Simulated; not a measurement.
Consider the redistribution: `C#C[SiH2]P` + `[SiH3][GaH2]` → `[SiH3]P` + `C#C[SiH2][GaH2]`.

Gas-phase electronic energies from the program, PBE0-D4/def2-TZVP geometries. CCSD(T)/CBS adds triple-zeta CCSD(T) − MP2 to the extrapolated MP2 energy (def2 sets, frozen cores). This one scheme is used for every species. DFT in def2-TZVPP. HSE06 is defined as in plane-wave codes. For Ga outer-core shells are correlated without core-valence functions, which leaves a few kJ/mol of doubt a bond. Scalar relativity is left out up to krypton. One conformer a species, not always the lowest.

```csv
level,ΔE (eV)
PBE-D4,0.01
HSE06-D4,0.01
revPBE,0.01
BHLYP,0.01
RPA@PBE/def2-TZVPP,0.02
MP2/def2-SVP,0.03
HF/def2-QZVPP,0.01
SCS-MP2/def2-QZVPP,0.02
```

Problem. What does CCSD(T)/CBS give? (An estimate is asked.)

Solution. Computed: +0.02 eV. The listed levels differ from it by -0.01, -0.01, -0.01, -0.01, 0.00, 0.01, -0.01, 0.00 eV.

Largest T1 diagnostic among the species: 0.014.

Leaving LDA and LC-ωPBE aside and taking each functional with its dispersion term where it has one, the values, not all of them listed here, spread over 0.02 eV, from BHLYP-D4 to B97M-V.

CCSD(T)/CBS has its own doubt, a few kJ/mol and more with outer-core shells, so smaller differences from it don't rank the levels.

Wall times of runs on species here (7 to 9 atoms): CCSD(T)/def2-SVP single point (4 runs), 1.1 to 7.5 s each; PBE0-D4/def2-TZVPP single point (4 runs), 1.4 to 5.5 s each; PBE0-D4/def2-TZVP relaxation (4 runs), 7.5 to 76 s each; PBE0-D4/def2-TZVP vibrational analysis (4 runs), 41 s to 3.6 min each. They ran on 2 threads of Arm Neoverse V1 (where recorded). Some hosts were shared with other jobs. The program was a development build.
